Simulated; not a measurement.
Relaxation of CH$_{6}$BFO (10 atoms, charge 0, multiplicity 1), to a largest force component of 0.03 eV/Å in at most 50 steps.

Level of theory: RKS PBE-D4/6-31G*.

```xyz
10
Properties=species:S:1:pos:R:3:forces:R:3
B -0.070 -0.153 0.081 0.02 -0.17 0.31
O -0.067 -0.458 1.445 -0.10 0.31 -0.38
H -0.992 -0.569 1.757 0.11 -0.02 0.00
H 1.035 -0.046 -0.391 0.00 -0.01 0.02
C -1.407 -0.118 -0.758 0.03 -0.04 0.04
H -2.096 -0.935 -0.474 -0.03 0.01 0.01
H -1.946 0.833 -0.589 0.04 0.02 0.02
H -1.223 -0.194 -1.840 -0.01 0.00 -0.05
F 0.116 2.264 0.781 -0.19 0.45 -0.40
H 0.389 1.698 1.476 0.14 -0.53 0.43
```

Task: Where does it end, and by what steps?

Result: The run converged. The force dipped under the threshold on the way, but the program's further checks kept it going. After 14 steps the energy has fallen by 0.093 eV; H7 moved furthest, 0.63 Å.

```csv
step,energy less start (eV),largest force component (eV/Å),accepted
0,0.0000,0.532,yes
1,-0.0421,0.768,yes
2,-0.0403,1.081,no
3,-0.0624,0.511,yes
4,-0.0734,0.135,yes
5,-0.0769,0.153,yes
6,-0.0814,0.078,yes
7,-0.0845,0.153,yes
8,-0.0866,0.131,yes
9,-0.0873,0.131,yes
10,-0.0903,0.091,yes
11,-0.0915,0.063,yes
12,-0.0928,0.015,yes
13,-0.0929,0.123,yes
14,-0.0934,0.029,yes
```

```xyz
10
Properties=species:S:1:pos:R:3
B -0.060 -0.083 -0.020
O 0.043 -0.353 1.340
H -0.837 -0.579 1.708
H 0.994 0.168 -0.545
C -1.420 -0.151 -0.798
H -2.280 -0.523 -0.210
H -1.670 0.869 -1.149
H -1.329 -0.767 -1.711
F 0.040 2.303 1.264
H 0.259 1.439 1.608
```

The run took 76 s on 1 thread of AMD EPYC 7571 (shared host), peak memory 0.17 GiB.
